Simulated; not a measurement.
Effect of the nuclear size on the astatine ion At23+, [Kr] 4d10 4f14 5s2. All-electron calculation, Dirac Kohn-Sham, relativistic LDA (MacDonald-Vosko exchange, VWN5 correlation), spin-unpolarised, spherical densities, finite nucleus; Fermi nuclear charge, rms radius 5.5391 fm. Program: a radial shooting solver on a logarithmic mesh with Libxc functionals. The rms radius is varied about that value; shifts are against it.

rms radius (fm)  total energy shift (eV)  density at nucleus (e/bohr^3)  1s1/2 shift (meV)  2s1/2 shift (meV)  4s1/2 shift (meV)  4p1/2 shift (meV)  5s1/2 shift (meV)  5p1/2 (empty) shift (meV)  6s1/2 (empty) shift (meV)
4.8689                             -39.4                      3.663e+06             -15500              -2430               -148              -4.55              -41.7                     -0.528                      -17.6
5.0406                             -29.6                      3.604e+06             -11600              -1820               -111              -3.42              -31.3                     -0.398                      -13.2
5.5391                                 0                      3.447e+06              0.000              0.000              0.000              0.000              0.000                      0.000                      0.000
5.7662                              14.0                      3.383e+06               5490                859               52.2               1.62               14.8                      0.190                       6.22
6.5583                              65.0                      3.183e+06              25500               3990                243               7.58               68.6                      0.896                       28.9

Slopes of the eigenvalues against <r^2> in GHz/fm^2, as finite differences over the two radii next to the reference (eigenvalue slopes, not the field-shift constants of lines): 1s1/2 528000, 2s1/2 82600, 4s1/2 5020, 4p1/2 155, 5s1/2 1420, 5p1/2 (empty) 18.1, 6s1/2 (empty) 598.

Time and hardware: 5 timed runs behind this needed 0.1 s of wall time each, on one thread (processor not recorded).
